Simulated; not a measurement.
Ionisation ladder of beryllium, from Be to Be3+. Each ion is in the ground configuration listed by NIST, and IE = E(next ion) - E(this ion), with E = 0 for the bare nucleus. Method: Dirac Kohn-Sham, PBE, spin-unpolarised, spherical densities, point nucleus; computed with a radial shooting solver on a logarithmic mesh with Libxc functionals.

[
 {"species": "Be", "configuration": "[He] 2s2", "E (hartree)": "-14.63287", "IE, Delta-SCF (eV)": "9.551", "-e(HOMO) (eV)": "5.610", "HOMO": "2s1/2", "<r> HOMO (bohr)": "2.60", "IE, NIST (eV)": "9.323", "kind": "exp.", "error (eV)": "+0.228"},
 {"species": "Be+", "configuration": "[He] 2s1", "E (hartree)": "-14.28190", "IE, Delta-SCF (eV)": "17.948", "-e(HOMO) (eV)": "13.700", "HOMO": "2s1/2", "<r> HOMO (bohr)": "2.29", "IE, NIST (eV)": "18.211", "kind": "exp.", "error (eV)": "-0.263"},
 {"species": "Be2+", "configuration": "[He]", "E (hartree)": "-13.62232", "IE, Delta-SCF (eV)": "158.78", "-e(HOMO) (eV)": "132.28", "HOMO": "1s1/2", "<r> HOMO (bohr)": "0.417", "IE, NIST (eV)": "153.90", "kind": "theory", "error (eV)": "+4.9"},
 {"species": "Be3+", "configuration": "1s1", "E (hartree)": "-7.78743", "IE, Delta-SCF (eV)": "211.91", "-e(HOMO) (eV)": "185.92", "HOMO": "1s1/2", "<r> HOMO (bohr)": "0.383", "IE, NIST (eV)": "217.72", "kind": "theory", "error (eV)": "-5.8"}
]

Reference values: NIST Atomic Spectra Database (exp. = measured, semi-emp. = semi-empirical, theory = theoretical value adopted there). The ionisation energy per charge of the ion left behind rises most, in proportion, at Be2+ ([He]), from 8.974 to 52.925 eV. Spin polarisation and multiplet splitting are left out, so open shells lie too high by an amount that depends on their filling.

Beside tabulated values, note that spin-unpolarised runs miss the spin-polarisation part of the exchange energy of open shells.

Time and hardware: 4 timed runs behind this took 0.02 to 3.3 s of wall time each, on one thread (processor not recorded).
